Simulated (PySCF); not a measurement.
Does the structure fit the spectrum?

A compound C5H7N3Si gives the data below (simulated from a calculation) and was assigned the structure `C#Cc1nnc([SiH3])n1C`.

¹³C{¹H} NMR (computed): δ 156.6 (C), 146.2 (C), 94.9 (CH), 78.4 (C), 14.1 (CH3).

¹H NMR (300 MHz, computed): δ 5.09 (s, 3H), 3.20 (s, 1H), 2.66 (s, 3H).

[PySCF 2.14: shielding tensors at PBE0/pcSseg-1 (GIAO); GFN2-xTB structure; isolated molecule; one computed conformer; non-relativistic Hamiltonian; fast rotation and ring inversion assumed for equivalent nuclei]

Referencing at the same level of theory: TMS for ¹H (σ = 31.72 ppm) and ¹³C (σ = 186.93 ppm).

Question: Compare with the shifts computed for the proposed structure, pairing carbons in order of shift.

Answer: Atom-mapped SMILES (the numbers label the heavy atoms): `[CH:1]#[C:2][c:3]1[n:4][n:5][c:6]([SiH3:7])[n:8]1[CH3:9]`. Each H is labelled by its parent atom.

| atom | computed for proposal | given list | difference |
| --- | --- | --- | --- |
| C6 | 151.5 | 156.6 | -5.1 |
| C3 | 146.1 | 146.2 | -0.1 |
| C1 | 96.7 | 94.9 | +1.8 |
| C2 | 76.2 | 78.4 | -2.2 |
| C9 | 31.2 | 14.1 | +17.1 |

The rms difference is 8.1 ppm and the largest +17.1 ppm at C9 (methyl carbon bonded to N). The proposal doesn't fit.

Question: Which isomer fits?

Answer: SMILES C#Cc1nnc(C)n1[SiH3].

- Carbon types of the structure: 3 × C, 1 × CH, 1 × CH3, leaving 3 H on heteroatoms.
- δC 156.6, 146.2: substituted aromatic carbon next to a ring nitrogen.
- δC 94.9: terminal alkyne carbon; the triple bond shields along its axis, which puts it between sp3 and sp2 carbons.
- δC 78.4: alkyne carbon; sp carbons lie upfield of alkene carbons because the cylindrical π system leaves one tensor component strongly shielded.
- δC 14.1: methyl carbon on an aromatic ring; saturated and bonded to C and H only.

The data come from this structure; uniqueness wasn't tested.

Shifts are as computed. Against solution values, carbons near 30 ppm lie about +3 ppm off and those near 130 ppm about +5 ppm. Of 1211 compounds with measured shifts, 218 miss one by over three times the rms of a fit or turn the order of signals round; such compounds aren't used in these exercises. No couplings were computed; multiplicities are counted from neighbouring protons, with m where these are inequivalent, close in shift, in a saturated or five-membered ring or joined by F or P, and br s for small geminal =CH2 splittings.

Of two timed runs behind this (PBE0/pcSseg-1 NMR shielding; inputs of 16 atoms), the shorter took 37 s of wall time and the longer 83 s, on one thread of Arm Neoverse V1 (where recorded). Some hosts were shared, so the times are rough.
